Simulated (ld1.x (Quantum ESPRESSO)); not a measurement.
Building the PAW potential for Cr (PBEsol, scalar-relativistic).

| Item | Value |
| --- | --- |
| Element | Cr |
| Generator | ld1.x (Quantum ESPRESSO) 7.5 |
| Type | PAW |
| Functional | PBEsol |
| Relativity | scalar-relativistic |
| Frozen core | [Ne] |
| Valence charge | 14 |
| Reference configuration | 3s2 3p6 3d5 4s0.5 4p0 (charge +0.5) |
| Partial waves | 3s (bound): rcut 1.20, rcutus 1.50 bohr; 4s (bound): rcut 1.20, rcutus 1.50 bohr; 3p (bound): rcut 1.65, rcutus 1.95 bohr; 4p (bound, empty): rcut 1.65, rcutus 1.95 bohr; 3d (bound): rcut 1.55, rcutus 1.90 bohr; 3d channel at 0.45 Ry: rcut 1.55, rcutus 1.90 bohr |
| Local potential | all-electron potential smoothed inside 1.20 bohr (lloc = -2) |
| Core correction | a·sin(br)/r model core, default radius (ld1.x builds one for every PAW set, though the input has nlcc=.false.) |
| Augmentation charge | BESSEL, radius 0.85 bohr |

All-electron outer shells of the reference configuration (PBEsol, scalar-relativistic, ld1.x):

| shell | level (eV) | outermost node (bohr) | outermost maximum (bohr) |
| --- | --- | --- | --- |
| 2p | -563.47 | – | 0.20 |
| 3s | -77.05 | 0.36 | 0.78 |
| 3p | -48.64 | 0.33 | 0.80 |
| 4s | -6.85 | 1.12 | 2.68 |
| 3d | -6.21 | – | 0.84 |
| 4p | -3.30 | 1.24 | 3.48 |

(1) Is the overlap operator S = 1 + Σ q|β⟩⟨β| positive definite (Bessel basis up to 400 Ry)?

Results:

(1) No: its lowest eigenvalue is -0.235, in the p channel, so the generalised eigenproblem breaks down once the basis is large enough.

Its largest configuration-test error is +1.1 meV (3s2 3p6 3d5 4s1 4p0). Test run stopped at test 4 of 7 (negative rho), 1 before it not solved. Not counted: 3s2 3p6 3d4 4s0 4p0 (solver errors, printed error -1602 eV).

The ghost test of this file was not conclusive. Its overlap operator is not positive definite in a basis up to 400 Ry (lowest eigenvalue p -0.24), so the file is unfit for use: the generalised eigenproblem breaks down once the basis is large enough, and its test numbers describe a broken file.

The calculation behind this took 1.5 s of wall time on one thread (processor not recorded).
